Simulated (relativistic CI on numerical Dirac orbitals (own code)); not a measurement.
**Forbidden lines of Fr⁶⁴⁺**

Computed by Dirac-Coulomb-Breit CI, KLI orbitals optimised for each configuration, QED by a radiative potential, unscaled Slater integrals (own radial code, finite nucleus).

Configurations in the expansion (outside the closed core [Ne]): 3s²3p⁶3d⁵, 3s²3p⁵3d⁶, 3s²3p⁴3d⁷, 3s3p⁶3d⁶, 3p⁶3d⁷, 3s3p⁵3d⁷, 3s²3p⁶3d⁴4s, 3s²3p⁶3d⁴4p, 3s²3p⁴3d⁶4s, 3s²3p⁵3d⁵4s, 3s²3p⁶3d⁴4f, 3s²3p⁶3d³4s², 3s3p⁶3d⁵4s. Levels of other configurations are missing.

```
λ vac (nm)                 Lower                  Upper  Type   A (s⁻¹)  log gf
    6.3683   3s²3p⁶3d⁵ ²D5/2 [1]   3s²3p⁶3d⁵ ²D3/2 [10]    M1  1.85e+06   -5.35
    7.2109   3s²3p⁶3d⁵ ⁴G7/2 [3]   3s²3p⁶3d⁵ ⁴F5/2 [22]    M1  1.31e+07   -4.21
    7.2154   3s²3p⁶3d⁵ ⁶S5/2 [2]   3s²3p⁶3d⁵ ⁴P3/2 [17]    M1  1.73e+07   -4.27
    7.2607   3s²3p⁶3d⁵ ²D5/2 [1]    3s²3p⁶3d⁵ ²F7/2 [8]    M1  1.15e+06   -5.14
    7.3352   3s²3p⁶3d⁵ ⁴D3/2 [5]   3s²3p⁶3d⁵ ⁴F5/2 [22]    M1  7.44e+06   -4.44
    7.3531   3s²3p⁶3d⁵ ⁴D3/2 [5]   3s²3p⁶3d⁵ ²D3/2 [21]    M1  3.85e+06   -4.90
    7.4963   3s²3p⁶3d⁵ ⁴G7/2 [3]   3s²3p⁶3d⁵ ²H9/2 [19]    M1  5.79e+06   -4.31
    7.5385  3s²3p⁶3d⁵ ²H11/2 [4]   3s²3p⁶3d⁵ ²H9/2 [19]    M1  8.43e+06   -4.14
    7.7029   3s²3p⁶3d⁵ ⁶S5/2 [2]   3s²3p⁶3d⁵ ⁴D7/2 [13]    M1  1.09e+07   -4.11
    7.7353   3s²3p⁶3d⁵ ²F7/2 [8]   3s²3p⁶3d⁵ ²G7/2 [23]    M1  9.46e+06   -4.17
    7.7623   3s²3p⁶3d⁵ ²G9/2 [6]   3s²3p⁶3d⁵ ²G7/2 [20]    M1  7.99e+06   -4.24
    7.7822   3s²3p⁶3d⁵ ⁴G7/2 [3]   3s²3p⁶3d⁵ ²F5/2 [18]    M1  1.40e+07   -4.12
    7.8619   3s²3p⁶3d⁵ ²D5/2 [7]   3s²3p⁶3d⁵ ⁴F5/2 [22]    M1  1.43e+06   -5.10
    7.8825   3s²3p⁶3d⁵ ²D5/2 [7]   3s²3p⁶3d⁵ ²D3/2 [21]    M1  1.11e+07   -4.38
    7.9221   3s²3p⁶3d⁵ ²G9/2 [6]   3s²3p⁶3d⁵ ²H9/2 [19]    M1  2.46e+07   -3.63
    7.9271   3s²3p⁶3d⁵ ⁴D3/2 [5]   3s²3p⁶3d⁵ ²F5/2 [18]    M1  5.62e+06   -4.50
    7.9852   3s²3p⁶3d⁵ ⁴D3/2 [5]   3s²3p⁶3d⁵ ⁴P3/2 [17]    M1  3.42e+07   -3.88
    8.0301   3s²3p⁶3d⁵ ⁴D3/2 [5]   3s²3p⁶3d⁵ ⁴D1/2 [16]    M1  3.63e+07   -4.15
    8.0385   3s²3p⁶3d⁵ ²D5/2 [1]    3s²3p⁶3d⁵ ⁴D3/2 [5]    M1  3.75e+07   -3.84
    8.1299   3s²3p⁶3d⁵ ²F7/2 [8]   3s²3p⁶3d⁵ ⁴F5/2 [22]    M1  1.60e+07   -4.02
    8.1667  3s²3p⁶3d⁵ ²H11/2 [4]  3s²3p⁶3d⁵ ²I13/2 [15]    M1  5.51e+06   -4.11
    8.1933   3s²3p⁶3d⁵ ²D5/2 [1]    3s²3p⁶3d⁵ ⁴G7/2 [3]    M1  1.73e+07   -3.86
    8.2237   3s²3p⁶3d⁵ ²S1/2 [9]   3s²3p⁶3d⁵ ²D3/2 [21]    M1  2.20e+06   -5.05
    8.2797   3s²3p⁶3d⁵ ⁴G7/2 [3]   3s²3p⁶3d⁵ ⁴G9/2 [14]    M1  1.56e+07   -3.79
    8.2849   3s²3p⁶3d⁵ ⁶S5/2 [2]   3s²3p⁶3d⁵ ⁶S5/2 [11]    M1  6.82e+07   -3.38
    8.3110   3s²3p⁶3d⁵ ²F7/2 [8]   3s²3p⁶3d⁵ ²G7/2 [20]    M1  4.54e+06   -4.42
    8.3312  3s²3p⁶3d⁵ ²H11/2 [4]   3s²3p⁶3d⁵ ⁴G9/2 [14]    M1  9.99e+06   -3.98
    8.4168   3s²3p⁶3d⁵ ⁴G7/2 [3]   3s²3p⁶3d⁵ ⁴D7/2 [13]    M1  1.56e+07   -3.88
    8.4853  3s²3p⁶3d⁵ ²H11/2 [4]  3s²3p⁶3d⁵ ⁴G11/2 [12]    M1  2.51e+07   -3.49
    8.4945   3s²3p⁶3d⁵ ²F7/2 [8]   3s²3p⁶3d⁵ ²H9/2 [19]    M1  4.15e+06   -4.35
    8.5459   3s²3p⁶3d⁵ ²D5/2 [7]   3s²3p⁶3d⁵ ²F5/2 [18]    M1  1.42e+07   -4.03
    8.6134   3s²3p⁶3d⁵ ²D5/2 [7]   3s²3p⁶3d⁵ ⁴P3/2 [17]    M1  1.24e+07   -4.26
    8.8634   3s²3p⁶3d⁵ ²F7/2 [8]   3s²3p⁶3d⁵ ²F5/2 [18]    M1  3.60e+06   -4.59
    8.9574   3s²3p⁶3d⁵ ²G9/2 [6]   3s²3p⁶3d⁵ ⁴D7/2 [13]    M1  9.87e+06   -4.02
    8.9745   3s²3p⁶3d⁵ ²G9/2 [6]  3s²3p⁶3d⁵ ⁴G11/2 [12]    M1  4.11e+06   -4.22
    9.0058   3s²3p⁶3d⁵ ²D5/2 [1]    3s²3p⁶3d⁵ ⁶S5/2 [2]    M1  4.03e+07   -3.53
    9.0224   3s²3p⁶3d⁵ ²S1/2 [9]   3s²3p⁶3d⁵ ⁴P3/2 [17]    M1  3.81e+06   -4.73
    9.0797   3s²3p⁶3d⁵ ²S1/2 [9]   3s²3p⁶3d⁵ ⁴D1/2 [16]    M1  1.41e+07   -4.46
    9.1166   3s²3p⁶3d⁵ ⁴G7/2 [3]   3s²3p⁶3d⁵ ⁶S5/2 [11]    M1  5.15e+06   -4.41
    9.3162   3s²3p⁶3d⁵ ⁴D3/2 [5]   3s²3p⁶3d⁵ ⁶S5/2 [11]    M1  1.94e+06   -4.82
    9.3174   3s²3p⁶3d⁵ ²D5/2 [7]   3s²3p⁶3d⁵ ⁴D7/2 [13]    M1  6.73e+06   -4.15
    9.5146   3s²3p⁶3d⁵ ²F7/2 [8]   3s²3p⁶3d⁵ ⁴G9/2 [14]    M1  3.21e+06   -4.36
    9.6431  3s²3p⁶3d⁵ ²D3/2 [10]   3s²3p⁶3d⁵ ⁴F5/2 [22]    M1  1.01e+07   -4.07
    10.693  3s²3p⁶3d⁵ ²D3/2 [10]   3s²3p⁶3d⁵ ²F5/2 [18]    M1  2.08e+06   -4.67
    10.881  3s²3p⁶3d⁵ ²D3/2 [10]   3s²3p⁶3d⁵ ⁴D1/2 [16]    M1  4.57e+06   -4.79
```

Terms are leading LS components. Brackets give the number of a level in order of energy, since labels repeat. The list gives strong lines, with weight on those to low levels, among the lowest 200 of 2800 levels, so that lines to higher ones, which can be the strongest, are missing. Levels whose partners in the same complex of configurations lie outside the list can be far off, and so can their lines. Rates are taken at the computed energies, electric ones in the length gauge.

At this charge energies of transitions that change n are usually good to better than 1 %, and those within a shell (Δn = 0) to a few per cent.

**Question.** From the table, what is the radiative lifetime of 3s²3p⁶3d⁵ ⁴F5/2?

**Answer.** The listed rates from this level add up to about 4.81e+07 s⁻¹, 99 % of its decay; with all channels τ = 2.07e-08 s.

LS names give the leading component of a level, which can be under half, so a name can repeat, a term be missing and a line seem to break the LS rules.

The calculation behind this took 0.99 s on one thread (processor not recorded).
